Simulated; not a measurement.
Values are calculated unless marked as measured or tabulated.
The protactinium ion Pa3+, configuration [Rn] 5f2 (the NIST ground configuration). Code: a radial shooting solver on a logarithmic mesh with Libxc functionals. Model: Dirac Kohn-Sham, LDA (Slater exchange, Perdew-Zunger correlation), spin-unpolarised, spherical densities, point nucleus; open shells fill j = l - 1/2 first. Some entries of the table are withheld. Estimate them.

| orbital | occ. | eigenvalue (Ry) | <1/r> (bohr^-1) | <r> (bohr) |
|---|---|---|---|---|
| 1s1/2 | 2 | -8285.679 | 120.6 | 0.01387 |
| 2s1/2 | 2 | -1542.369 | 30.39 | 0.05747 |
| 2p1/2 | 2 | (1) | 30.28 | 0.04661 |
| 2p3/2 | 4 | (2) | 22.50 | 0.05671 |
| 3s1/2 | 2 | -388.9851 | 11.06 | 0.1496 |
| 3p1/2 | 2 | -363.7721 | 10.96 | 0.1407 |
| 3p3/2 | 4 | -302.5904 | 8.898 | 0.1589 |
| 3d3/2 | 4 | -262.4866 | 8.804 | 0.1370 |
| 3d5/2 | 6 | -249.9991 | 8.385 | 0.1424 |
| 4s1/2 | 2 | -99.49119 | 4.738 | 0.3258 |
| 4p1/2 | 2 | -88.18699 | 4.625 | 0.3243 |
| 4p3/2 | 4 | -72.30789 | 3.913 | 0.3608 |
| 4d3/2 | 4 | -54.24979 | 3.734 | 0.3580 |
| 4d5/2 | 6 | -51.32179 | 3.586 | 0.3690 |
| 4f5/2 | 6 | (3) | (4) | 0.3597 |
| 4f7/2 | 8 | (5) | (6) | 0.3652 |
| 5s1/2 | 2 | (7) | 2.095 | 0.6822 |
| 5p1/2 | 2 | -18.83322 | (8) | 0.7111 |
| 5p3/2 | 4 | -15.11407 | (9) | 0.7911 |
| 5d3/2 | 4 | -8.76289 | 1.492 | 0.8918 |
| 5d5/2 | 6 | -8.21589 | 1.437 | 0.9205 |
| 6s1/2 | 2 | -4.98190 | 0.8842 | 1.504 |
| 6p1/2 | 2 | -3.72597 | 0.7850 | 1.675 |
| 6p3/2 | 4 | -3.09963 | 0.6820 | 1.888 |
| 5f5/2 | 2 | -1.81064 | 0.8975 | 1.477 |
| 5f7/2 | 0 | -1.75537 | 0.8760 | 1.512 |
| 6d3/2 | 0 | -1.65255 | 0.4958 | 2.548 |
| 6d5/2 | 0 | -1.59497 | 0.4794 | 2.627 |
| 7s1/2 | 0 | -1.57795 | 0.3877 | 3.306 |
| 7p1/2 | 0 | -1.24387 | 0.3395 | 3.778 |
| 7p3/2 | 0 | -1.11222 | 0.3079 | 4.153 |
| 6f5/2 | 0 | -0.64242 | 0.2537 | 5.112 |
| 6f7/2 | 0 | -0.63718 | 0.2521 | 5.166 |

Answer. 
(1) 2p1/2 eigenvalue (Ry): -1486.848
(2) 2p3/2 eigenvalue (Ry): -1220.500
(3) 4f5/2 eigenvalue (Ry): -27.58651
(4) 4f5/2 <1/r> (bohr^-1): 3.315
(5) 4f7/2 eigenvalue (Ry): -26.83164
(6) 4f7/2 <1/r> (bohr^-1): 3.260
(7) 5s1/2 eigenvalue (Ry): -23.18459
(8) 5p1/2 <1/r> (bohr^-1): 1.982
(9) 5p3/2 <1/r> (bohr^-1): 1.718

Time and hardware: the run behind this took 0.48 s (wall time) on one thread (processor not recorded).
